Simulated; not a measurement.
A set of 12 reactions (redistribution), with CCSD(T)/CBS values in kJ/mol:

| reaction | ΔE |
| --- | --- |
| `BN=C` + `Cl[Si](Cl)(Cl)[SeH]` → `C=NB[SeH]` + `Cl[SiH](Cl)Cl` | 1.8 |
| `O[Si]1(F)CS1` + `[CH3][Mg][F]` → `C[Si]1(F)CS1` + `[OH][Mg][F]` | -34.6 |
| `[CH3][GeH]([F])[SiH3]` + `C[O][AlH][SiH2]S` → `[CH3][GeH]([F])[SH]` + `C[O][AlH][SiH2][SiH3]` | -0.9 |
| `FB([SiH3])[SeH]` + `[AlH3]` → H₂Se + `F[B]([AlH2])[SiH3]` | 120.5 |
| `OBCCCl` + `CN([SiH2]O)[SiH2]F` → `BCCCl` + `CN([SiH2]F)[SiH](O)O` | 33.7 |
| `[BH2][AlH][O]C` + `C[SiH2]OB[SiH3]` → `[BH2][AlH][O][SiH2]C` + `COB[SiH3]` | -41.6 |
| `C=CS[Si](Cl)(Cl)Cl` + `O[Si](O)(O)S` → `S[Si](Cl)(Cl)Cl` + `C=CS[Si](O)(O)O` | 0.1 |
| `[NH2][Al]([F])[Br]` + `C[S][Zn][Br]` → `[NH2][Al]([Br])[Br]` + `C[S][Zn][F]` | 99.0 |
| `[CH3][Al]([OH])[C](=N)Cl` + `BOCC` → `C[CH2][Al]([CH3])[OH]` + `BOC(=N)Cl` | 28.5 |
| `[CH3][Al]([NH2])[SiH2][SiH3]` + `BN[SiH2]F` → `BN[SiH2][SiH3]` + `[CH3][Al]([NH2])[SiH2]F` | 52.0 |
| `C[O][Sn]([F])([F])[O]C` + `F[Si](Cl)(Cl)[GeH3]` → `C[O][Sn]([F])([F])[GeH3]` + `CO[Si](F)(Cl)Cl` | -156.5 |
| `F[SiH](Cl)C#[C][GeH3]` + `N[SiH2]F` → `N[SiH](F)Cl` + `F[SiH2]C#[C][GeH3]` | -1.8 |

Program: an electronic-structure code. Geometries: PBE0-D4/def2-TZVP. ΔE: electronic, gas phase. CBS: MP2 limit from def2 TZ/QZ plus the TZ coupled-cluster correction, frozen cores. This one scheme is used for every species. DFT in def2-TZVPP. Elements past krypton have def2 core potentials. For Br, Ge, Mg, Se, Sn outer-core shells are correlated without core-valence functions, which leaves a few kJ/mol of doubt a bond. Scalar relativity is left out up to krypton. One conformer a species, not always the lowest.

**Question.** Give the mean, mean absolute and largest difference (level minus CCSD(T)/CBS, kJ/mol) for: PBE-D4, r2SCAN-D4, PBE0-D4, ωB97X-V, ωB97M-V, r2SCAN, PBE0, HF/def2-TZVPP, SCS-MP2/def2-TZVPP, HF/def2-QZVPP, MP2/def2-QZVPP, SCS-MP2/def2-QZVPP, MP2/CBS(def2), CCSD/CBS(def2). (Best estimate.)

**Answer.** The program gave:
```json
{"level": "PBE-D4", "mean": "0.4", "mean absolute": "5.0", "largest": "11.6"}
{"level": "r2SCAN-D4", "mean": "-0.8", "mean absolute": "1.7", "largest": "-3.5"}
{"level": "PBE0-D4", "mean": "-0.9", "mean absolute": "2.7", "largest": "-8.0"}
{"level": "ωB97X-V", "mean": "-1.8", "mean absolute": "2.3", "largest": "-6.5"}
{"level": "ωB97M-V", "mean": "-0.7", "mean absolute": "2.2", "largest": "-8.3"}
{"level": "r2SCAN", "mean": "-0.9", "mean absolute": "1.6", "largest": "-3.2"}
{"level": "PBE0", "mean": "-1.2", "mean absolute": "3.0", "largest": "7.8"}
{"level": "HF/def2-TZVPP", "mean": "-2.8", "mean absolute": "5.9", "largest": "-17.3"}
{"level": "SCS-MP2/def2-TZVPP", "mean": "-0.4", "mean absolute": "2.0", "largest": "6.6"}
{"level": "HF/def2-QZVPP", "mean": "-3.3", "mean absolute": "5.9", "largest": "-16.9"}
{"level": "MP2/def2-QZVPP", "mean": "0.0", "mean absolute": "3.0", "largest": "12.3"}
{"level": "SCS-MP2/def2-QZVPP", "mean": "-0.5", "mean absolute": "1.9", "largest": "6.2"}
{"level": "MP2/CBS(def2)", "mean": "0.3", "mean absolute": "3.3", "largest": "12.7"}
{"level": "CCSD/CBS(def2)", "mean": "-0.9", "mean absolute": "1.6", "largest": "-4.7"}
```

The largest T1 diagnostic in the set is 0.016, for `BN=C` (customary mark 0.02).

CCSD(T)/CBS is a level of theory with its own doubt, and the functionals carry their triple-zeta basis error, so these figures describe this set and don't rank the functionals.

Wall-clock times of runs on species here (3 to 15 atoms): PBE-D4/def2-TZVPP single point (48 runs), 0.4 to 11 s each on 2 to 4 threads, plus one NVIDIA H100 GPU for 7 of the runs; r2SCAN-D4/def2-TZVPP single point (48 runs), 0.85 to 15 s each on 2 to 4 threads, plus one NVIDIA H100 GPU for 7 of the runs; CCSD(T)/def2-QZVPP single point (5 runs), 4.9 to 50 s each on 2 to 4 threads, plus one NVIDIA H100 GPU for one of the runs; wB97M-V/def2-TZVPP single point (48 runs), 1.4 to 31 s each on 2 to 4 threads, plus one NVIDIA H100 GPU for 7 of the runs; PBE0-D4/def2-TZVP relaxation (48 runs), 1.1 s to 3.4 min each on 2 to 4 threads, plus one NVIDIA H100 GPU for 8 of the runs; PBE0-D4/def2-TZVP vibrational analysis (38 runs), 4.5 s to 9 min each on 2 to 4 threads, plus one NVIDIA H100 GPU for 4 of the runs. They ran on various AMD EPYC, Arm Neoverse and Intel Xeon processors (where recorded). Some hosts and some GPUs were shared with other jobs. The program was a development build.
